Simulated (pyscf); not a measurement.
**Routes from H₃C–CH⁺–Cl**

Candidate steps break at most two bonds and form at most two. Each was searched with GFN2-xTB (tblite) first. Structures and frequencies: ωB97X-D3(BJ)/def2-SVP in PySCF. Correlated levels are frozen-core, on RHF or UHF. ΔMP2 is the change of the MP2 total energy from the triple- to the quadruple-zeta basis. Energies: CCSD(T)/def2-TZVPP + ΔMP2(QZVPP), eV, from the reactant's lowest minimum found, singlet surface.

```csv
products,type,ΔE‡,ΔE,ΔG‡ 298 K,ΔG‡ 900 K,ν‡ (cm⁻¹)
cyclic C₂H₄Cl+ (SMILES C1C[Cl+]1),rearrangement,1.37,+0.11,1.34,1.41,454i
H₂C=CH–ClH⁺,hydrogen shift,1.97,+0.84,1.82,1.84,1204i
```

Candidates for which no direct saddle was found, with how the search ended (this doesn't prove that none exists):
- H₂C⁺–CH₂–Cl: saddle found joins the same species on both sides

Plain bond fissions and candidates not yet searched are not listed, and one of them may be faster. Each barrier is that of the saddle found; lower ones may exist. The CCSD(T) − MP2 part came from the unnamed code, without density fitting, on the same reference.
